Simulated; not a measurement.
Gas-phase electronic energies from the program, PBE0-D4/def2-TZVP geometries. CBS: MP2 limit from def2 TZ/QZ plus the TZ coupled-cluster correction, frozen cores. This one scheme is used for every species. DFT in def2-TZVPP. B3LYP here is the variant with VWN-RPA as its local correlation; programs differ in this. HSE06 is defined as in plane-wave codes. For Ga outer-core shells are correlated without core-valence functions, which leaves a few kJ/mol of doubt a bond. Scalar relativity is left out up to krypton. One conformer a species, not always the lowest.

`F[CH2][GaH][SiH3]` + H₂S → `[SiH3][GaH][SH]` + `CF`  (ligand exchange at a Ga–C bond)

`F[CH2][GaH][SiH3]`:

Z-matrix (Å, degrees):
```
C
Ga 1 1.993
F 1 1.390 2 113.0
H 1 1.097 2 110.4 3 121.2
H 1 1.097 2 110.4 3 -121.2
Si 2 2.418 1 119.3 3 179.7
H 2 1.570 1 119.1 3 -0.2
H 6 1.490 2 112.9 1 0.8
H 6 1.491 2 110.3 1 -119.8
H 6 1.491 2 110.4 1 121.5
```

H₂S:

```xyz
3

S     0.265    0.185   -0.528
H     0.341   -0.934    0.208
H    -0.607    0.749    0.320
```

`[SiH3][GaH][SH]`:

```xyz
8

Si   -0.453    0.365   -1.185
Ga    0.707   -0.849    0.535
S     0.528   -0.157    2.620
H    -1.195    1.520   -0.611
H    -1.428   -0.521   -1.881
H     0.506    0.879   -2.200
H     1.612   -2.117    0.382
H    -0.277    0.881    2.339
```

`CF`:

Cartesian coordinates in Å:
```
C 0.040 0.038 0.026
F -0.862 -0.814 -0.570
H 0.216 -0.290 1.053
H -0.371 1.050 0.025
H 0.977 0.017 -0.535
```

Q: Is it downhill or uphill in electronic energy at CCSD(T)/CBS, and by how much? (An estimate is asked.)

A: The calculation gave: Downhill: ΔE = -33.0 kcal/mol.

Q: What do these levels give: PBE-D4, B3LYP-D4, r2SCANh-D4, ωB97M-V, PBE-QIDH, r2SCAN, r2SCANh, HSE06, CAM-B3LYP, CCSD/def2-SVP, SCS-MP2/def2-QZVPP, MP2/CBS(def2)? (An estimate is asked.)

A: Computed: PBE-D4 -32.2, B3LYP-D4 -32.9, r2SCANh-D4 -33.8, ωB97M-V -32.0, PBE-QIDH -34.1, r2SCAN -33.5, r2SCANh -33.7, HSE06 -33.1, CAM-B3LYP -31.9, CCSD/def2-SVP -33.5, SCS-MP2/def2-QZVPP -33.6, MP2/CBS(def2) -34.2 kcal/mol.

Largest T1 diagnostic among the species: 0.014.

In def2-TZVPP, CCSD(T) changes the Hartree–Fock value by +2.6 kcal/mol (the triples alone add −0.2 kcal/mol) and MP2 changes it by +1.3 kcal/mol. At CCSD(T), def2-SVP lies −0.8 kcal/mol from the extrapolated value and def2-TZVPP +0.2 kcal/mol. From PBE to PBE0 (25 % exact exchange), in def2-TZVPP and without D4, ΔE moves by −1.1 kcal/mol.

Wall times of runs on species here (3 to 10 atoms): PBE-D4/def2-TZVPP single point (4 runs), 0.2 to 3 s each on 2 to 4 threads; CCSD(T)/def2-SVP single point (4 runs), 0.15 to 5.5 s each on 2 to 4 threads; r2SCANh-D4/def2-TZVPP single point (4 runs), 0.4 to 6.5 s each on 2 to 4 threads; CCSD(T)/def2-QZVPP single point (2 runs), 8 to 16 s each on 2 threads; CCSD(T)/def2-TZVPP single point (4 runs), 0.3 s to 2 min each on 2 to 4 threads; PBE0-D4/def2-TZVP vibrational analysis (4 runs), 2.9 s to 2.4 min each on 2 to 4 threads. They ran on Arm Neoverse V1 or Intel Xeon Platinum 8259CL (where recorded). Some hosts were shared, and the program was a development build.
